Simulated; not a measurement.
Match the barriers

Saddle point of CH$_{6}$O$_{2}$Si, singlet (CH₄O₂Si ([CH3][Si]([O])[OH]) + H₂ → CH₄O₂Si ([CH2][Si]([OH])[OH]) + H₂; bonds formed: H2–H4, O6–H10; bonds broken: H2–H10, C3–H4), PBE0-D4/def2-TZVP structure:

| atom | x (Å) | y (Å) | z (Å) |
| --- | --- | --- | --- |
| Si1 | -0.0401 | -0.1809 | 0.7892 |
| H2 | -0.9007 | -0.0258 | -1.8314 |
| C3 | 0.7508 | 0.9511 | -0.2952 |
| H4 | -0.0296 | 0.3837 | -1.3319 |
| O5 | 0.7257 | -1.1713 | 1.8087 |
| O6 | -1.4802 | -0.5734 | 0.2734 |
| H7 | 1.8348 | 1.0112 | -0.3467 |
| H8 | 0.2738 | 1.9306 | -0.3242 |
| H9 | 0.2647 | -1.9699 | 2.0829 |
| H10 | -1.3993 | -0.3554 | -0.8249 |

Computed with an electronic-structure code (basis: def2-TZVPP, with def2-QZVPP for the basis limit); correlated methods freeze the cores. B3LYP uses VWN-RPA correlation. Extrapolation: Hartree–Fock as exp(−7.88 √X), correlation as X^−2.97. Four methods, as single points on the PBE0-D4 structures, gave these electronic barriers from the start structure: 1.468, 2.310, 2.552, 3.191 eV.

Problem. The methods were, in alphabetical order, B3LYP-D4, HF, MP2, SPW92. Which gave which? (A judgement: the text doesn't fix the answer.)

Solution. Computed: SPW92 1.468; B3LYP-D4 2.310; MP2 2.552; HF 3.191 eV. For comparison, CCSD(T) at an estimated basis limit (MP2 extrapolated from triple and quadruple zeta, plus CCSD(T) − MP2 in triple zeta) gives 2.518 eV.

T1 diagnostic: at most 0.018.

Labels in which every atom is bracketed show which atoms are joined, not bond orders.

For scale, one of the runs: CCSD(T)/def2-TZVPP, 219 basis functions, launched by `dft run in.yaml --threads 4 --pin off --events-out ev --progress --plain --max-ram 9574MiB`. The run took 48 s on 4 CPU threads of an Arm Neoverse V2 (shared host), with 3.4 GiB of host memory at its peak.
